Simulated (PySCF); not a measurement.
**Ga(CO)F3: computed shieldings and shifts**

Ga(CO)F3, CF3GaO.

Cartesian coordinates in Å; atom numbers follow the order of the lines, from 1:
```xyz
6

Ga   -0.049   -0.057   -0.853
C     0.111    0.066    1.392
O     0.186    0.110    2.508
F     1.662   -0.048   -1.182
F    -0.955    1.415   -1.067
F    -0.892   -1.582   -0.868
```

GIAO calculations in PySCF 2.14 on the PBE0-D3(BJ)/def2-SVP structure: isolated species, non-relativistic, equivalent atoms averaged; basis pcSseg-1 (pcSseg-2 on Ga).

(1) Give the isotropic shieldings (ppm) with B3LYP, PBE, PBE0.

(2) And the chemical shifts, against references computed in the same way?

(3) Which part of the shielding of Ga1 depends on the functional?

(4) What couplings does PBE/pcJ-1 (pcSseg-1 on Ga) give?

## Answers

(1) 
| atoms | environment | B3LYP | PBE | PBE0 |
| --- | --- | --- | --- | --- |
| Ga1 | Ga bonded to C, 3 F | 1649 | 1600 | 1666 |
| F4/F5/F6 | fluorine bonded to Ga | 359.4 | 333.7 | 368.6 |
| O3 | oxygen bonded to C | -65.6 | -59.6 | -64.6 |
| C2 | carbon bonded to Ga, O | 5.0 | 11.7 | 7.7 |
| HOMO–LUMO gap (eV) | – | 7.58 | 4.94 | 8.20 |

(2) 
```tsv
atoms	nucleus, reference	B3LYP	PBE	PBE0
Ga1	71Ga, [Ga(H2O)6]3+	150	147	151
F4/F5/F6	19F, CFCl3	-187.4	-189.0	-191.3
O3	17O, H2O	399.7	394.2	399.2
C2	13C, TMS	174.2	168.3	176.7
```

(3) Diamagnetic: B3LYP 2641, PBE 2642, PBE0 2641 ppm; paramagnetic: B3LYP -992, PBE -1042, PBE0 -974 ppm. The diamagnetic part, set mainly by inner electrons, hardly moves; the paramagnetic part goes with low-lying magnetically allowed excitations and carries the spread.

(4) 1J(C2,O3) = 24.4, 2J(F4,F5) = -135.9, 2J(C2,F4) = 22.8 Hz (averaged over equivalent pairs; isotopes 13C, 17O, 19F).

Relativistic effects, spin–orbit coupling among them, are left out; they matter for Ga and for the light atoms bonded to it. Unscaled 19F shifts against computed CFCl3 carry errors that often reach 10 to 50 ppm. Unscaled 17O shifts of doubly bonded oxygen tend to come out too high, by tens of ppm or more. Experimental scales use liquid or dissolved standards, which lie at an offset from isolated H2O (liquid H2O: subtract about 36 ppm).

Wall time of the runs with 6 atoms in the input: B3LYP/pcSseg-1 Ga:pcSseg-2 NMR shielding, 9.2 s; PBE/pcSseg-1 Ga:pcSseg-2 NMR shielding, 13 s; PBE0/pcSseg-1 Ga:pcSseg-2 NMR shielding, 14 s; PBE/pcJ-1 Ga:pcSseg-1 indirect spin-spin coupling, 16 s. They ran on one thread of Arm Neoverse V2. This isn't a like-for-like benchmark. The hosts were shared, so the times are rough.
